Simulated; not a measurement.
Reactions of CH$_{9}$N$_{3}$Si, SMILES `CN[SiH](N)N`.

Calculated with an electronic-structure code (gas phase, PBE0-D4/def2-TZVP geometries, no zero-point term in ΔE). CCSD(T)/CBS is the MP2 limit (def2-TZVPP, def2-QZVPP) plus CCSD(T) − MP2 in def2-TZVPP, frozen cores. This one scheme is used for every species. def2 core potentials past Kr. For In, Sb, Sn outer-core shells are correlated without core-valence functions, which leaves a few kJ/mol of doubt a bond. One conformer a species, not always the lowest.

Task: Order these by ΔE at CCSD(T)/CBS, lowest first. (An estimate is asked.)
A. `CN[SiH](N)N` + `CCCCC` → `CCCC(C)C` + `N[SiH](N)N`
B. `CN[SiH](N)N` + `[F][InH2]` → `N[SiH2]N` + `C[NH][InH][F]`
C. `CN[SiH](N)N` + `[SH][SnH3]` → `N[SiH](N)S` + `C[NH][SnH3]`
D. `CN[SiH](N)N` + `C[CH](C)[SbH2]` → `CN[SiH](C)N` + `C[CH](N)[SbH2]`
E. `CN[SiH](N)N` + `[SiH3]O[SiH](S)Cl` → `N[SiH](N)O[SiH3]` + `CN[SiH](S)Cl`
F. `CN[SiH](N)N` + `CO[SiH](C)F` → `CO[SiH](N)N` + `CN[SiH](C)F`
G. `CN[SiH](N)N` + `C=C([SiH3])S` → `CN[SiH](N)S` + `C=C(N)[SiH3]`

Result: A (-11.5 kcal/mol), E (-4.1 kcal/mol), F (-0.8 kcal/mol), G (+1.7 kcal/mol), B (+12.1 kcal/mol), C (+16.3 kcal/mol), D (+24.0 kcal/mol).

Largest T1 diagnostic: 0.016, for `[F][InH2]`.

Wall-clock times of runs on species here: CCSD(T)/def2-TZVPP single point (22 runs), 3.2 s to 14 min each. They ran on 2 to 4 threads of various AMD EPYC and Arm Neoverse processors (where recorded), plus one NVIDIA H100 GPU for 5 of the runs. Some shared hosts and GPUs; development build.
